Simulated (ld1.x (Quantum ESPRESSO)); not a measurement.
Pseudopotential generation for Ta: PAW, PBE, scalar-relativistic.

Ta (Z = 73), PAW, made with ld1.x (Quantum ESPRESSO) 7.5 (PBE, scalar-relativistic). Core [Kr] 4d10 4f14 5s2, reference 5p6 5d3 6s2 6p0. Waves: 6s (bound): rcut 1.90, rcutus 2.55 bohr; 6s channel at 2.05 Ry: rcut 1.90, rcutus 2.55 bohr; 5p (bound): rcut 1.75, rcutus 2.20 bohr; 6p (bound, empty): rcut 1.75, rcutus 2.20 bohr; 5d (bound): rcut 1.50, rcutus 1.80 bohr; 5d channel at 0.25 Ry: rcut 1.50, rcutus 1.80 bohr. Local part: all-electron potential smoothed inside 1.85 bohr (lloc = -1). Core correction: a·sin(br)/r model core inside 1.20 bohr. Augmentation charge: PSQ, radius 1.35 bohr.

Results:

| Item | Value |
| --- | --- |
| Ghost test | ghost state, extra bound levels that the all-electron valence spectrum of the same l lacks: s at -63.8 eV (p, d not tested); a true bound ghost makes a file unfit for plane-wave use (spherical-Bessel basis up to 400 Ry, 20 bohr box) |
| Configuration tests | test run stopped at test 2 of 7 (negative rho) |
| Lowest eigenvalue of the overlap operator | -2.37 (d channel); it is negative, so in a basis up to 400 Ry S is not positive definite and the file is unfit for use |
| Density cutoff estimated by the generator | 207 Ry |

Note: ghost state, extra bound levels that the all-electron valence spectrum of the same l lacks: s at -63.8 eV (p, d not tested). A true bound ghost makes a file unfit for plane-wave use. Its overlap operator is not positive definite in a basis up to 400 Ry (lowest eigenvalue p -0.36, d -2.37), so the file is unfit for use: the generalised eigenproblem breaks down once the basis is large enough, and its test numbers describe a broken file.

Generation and tests took about 3 s on one core of a shared server CPU.
